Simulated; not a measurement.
Reactions of CH₅FSSi (`FCS[SiH3]`).

Program: an electronic-structure code. Geometries: PBE0-D4/def2-TZVP. ΔE: electronic, gas phase. CCSD(T)/CBS is the MP2 limit (def2-TZVPP, def2-QZVPP) plus CCSD(T) − MP2 in def2-TZVPP, frozen cores. This one scheme is used for every species. DFT in def2-TZVPP. Open shells (•) are unrestricted, without spin–orbit coupling. For Se outer-core shells are correlated without core-valence functions, which leaves a few kJ/mol of doubt a bond. Scalar relativity is left out up to krypton. One conformer a species, not always the lowest.

```json
{"reaction": "`FCS[SiH3]` → `FC([SiH3])S`", "HF/CBS(def2) (eV)": "0.79", "ωB97M-V (eV)": "0.69", "MP2/CBS(def2) (eV)": "0.75", "ωB97X-V (eV)": "0.70", "CCSD(T)/CBS(def2) (eV)": "0.71"}
{"reaction": "`FCS[SiH3]` → `F[SiH2]CS`", "HF/CBS(def2) (eV)": "-1.71", "ωB97M-V (eV)": "-1.64", "MP2/CBS(def2) (eV)": "-1.78", "ωB97X-V (eV)": "-1.59", "CCSD(T)/CBS(def2) (eV)": "-1.70"}
{"reaction": "`FCS[SiH3]` + `[CH3][AlH][SH]` → `[CH3][AlH][S][SiH3]` + `FCS`", "HF/CBS(def2) (eV)": "-0.07", "ωB97M-V (eV)": "-0.09", "MP2/CBS(def2) (eV)": "-0.11", "ωB97X-V (eV)": "-0.08", "CCSD(T)/CBS(def2) (eV)": "-0.09"}
{"reaction": "`FCS[SiH3]` → `[CH2]F`• + `[SiH3][S]`•", "HF/CBS(def2) (eV)": "1.96", "ωB97M-V (eV)": "3.40", "MP2/CBS(def2) (eV)": "3.65", "ωB97X-V (eV)": "3.37", "CCSD(T)/CBS(def2) (eV)": "3.42"}
{"reaction": "`FCS[SiH3]` → `FCS` + `[SiH2]`", "HF/CBS(def2) (eV)": "2.78", "ωB97M-V (eV)": "2.93", "MP2/CBS(def2) (eV)": "3.23", "ωB97X-V (eV)": "3.08", "CCSD(T)/CBS(def2) (eV)": "2.99"}
{"reaction": "`FCS[SiH3]` + `N=C[SeH]` → `[SiH3]/N=C\\[SeH]` + `FCS`", "HF/CBS(def2) (eV)": "0.04", "ωB97M-V (eV)": "0.10", "MP2/CBS(def2) (eV)": "0.06", "ωB97X-V (eV)": "0.11", "CCSD(T)/CBS(def2) (eV)": "0.08"}
{"reaction": "`FCS[SiH3]` + CH₃OH → `COCS[SiH3]` + H–F", "HF/CBS(def2) (eV)": "-0.05", "ωB97M-V (eV)": "-0.22", "MP2/CBS(def2) (eV)": "-0.38", "ωB97X-V (eV)": "-0.20", "CCSD(T)/CBS(def2) (eV)": "-0.31"}
{"reaction": "`FCS[SiH3]` + `O[Si](O)(F)O[SiH3]` → `O[Si](F)(O[SiH3])O[SiH3]` + `FCS`", "HF/CBS(def2) (eV)": "-0.79", "ωB97M-V (eV)": "-0.52", "MP2/CBS(def2) (eV)": "-0.50", "ωB97X-V (eV)": "-0.53", "CCSD(T)/CBS(def2) (eV)": "-0.53"}
{"reaction": "`FCS[SiH3]` + `CC(O)F` → `CC(F)OCF` + `[SiH3]S`", "HF/CBS(def2) (eV)": "-0.23", "ωB97M-V (eV)": "-0.08", "MP2/CBS(def2) (eV)": "0.00", "ωB97X-V (eV)": "-0.11", "CCSD(T)/CBS(def2) (eV)": "-0.06"}
{"reaction": "`FCS[SiH3]` + `C=C=C(N)F` → `C=C=C(F)N[SiH3]` + `FCS`", "HF/CBS(def2) (eV)": "-0.03", "ωB97M-V (eV)": "0.02", "MP2/CBS(def2) (eV)": "0.02", "ωB97X-V (eV)": "0.03", "CCSD(T)/CBS(def2) (eV)": "0.02"}
```

Largest T1 diagnostic: 0.015, for `[CH2]F`•.

Wall-clock times of runs on species here (2 to 14 atoms): PBE0-D4/def2-TZVPP single point (21 runs), 0.15 to 10 s each on 2 to 4 threads, plus one NVIDIA H100 GPU for one of the runs; wB97M-V/def2-TZVPP single point (21 runs), 0.55 to 38 s each on 2 to 4 threads, plus one NVIDIA H100 GPU for one of the runs; CCSD(T)/def2-QZVPP single point (6 runs), 0.75 to 87 s each on 2 threads, plus one NVIDIA H100 GPU for 2 of the runs; PBE0-D4/def2-TZVP vibrational analysis (16 runs), 0.9 s to 3.9 min each on 2 to 4 threads. They ran on various AMD EPYC, Arm Neoverse and Intel Xeon processors (where recorded). Some hosts and some GPUs were shared, and the program was a development build.
